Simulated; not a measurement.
Mo+, configuration [Ar] 3d10 4s1.75 4p6 4d5.25 (fractional occupations, a model configuration).

Calculated with a radial shooting solver on a logarithmic mesh with Libxc functionals: Dirac Kohn-Sham, PBEsol, spin-unpolarised, spherical densities, point nucleus; open shells fill j = l - 1/2 first.

Energy parts (eV):
total: -110103.339
kinetic: 114159.666
electron-nucleus: -265796.100
Hartree: 44833.798
exchange-correlation: -3300.703

Orbitals (lengths in bohr, moments of r in powers of bohr):
orbital  occ.  eigenvalue (eV)   <1/r>     <r^2>  small-component weight
1s1/2       2        -19808.58   43.53  0.001670                2.34e-02
2s1/2       2        -2803.666   9.908   0.02782                4.81e-03
2p1/2       2        -2580.299   9.886   0.02100                4.81e-03
2p3/2       4        -2473.834   9.413   0.02237                4.66e-03
3s1/2       2        -483.2283   3.389    0.2110                1.28e-03
3p1/2       2        -398.2403   3.288    0.2090                1.23e-03
3p3/2       4        -380.7038   3.175    0.2194                1.19e-03
3d3/2       4        -230.3186   2.986    0.2056                1.07e-03
3d5/2       6        -226.9972   2.957    0.2089                1.06e-03
4s1/2    1.75         -71.4683   1.237     1.390                2.90e-04
4p1/2       2         -47.3241   1.113     1.695                2.42e-04
4p3/2       4         -44.8213   1.080     1.784                2.32e-04
4d3/2       4         -10.7443  0.7278     4.228                1.14e-04
4d5/2    1.25         -10.5236  0.7191     4.331                1.11e-04
5s1/2       0          -9.8227  0.3964     11.86                3.80e-05
5p1/2       0          -5.9387  0.3098     19.12                2.35e-05
5p3/2       0          -5.7565  0.3019     20.03                2.25e-05

The highest occupied level is 4d5/2 at -10.524 eV. Summed over all electrons, <r^2> = 39.27 bohr^2, which gives a Langevin (diamagnetic) susceptibility term of -31.1 x 10^-6 cm^3/mol.

Run time: the calculation behind this took 0.14 s of wall time on one thread (processor not recorded).
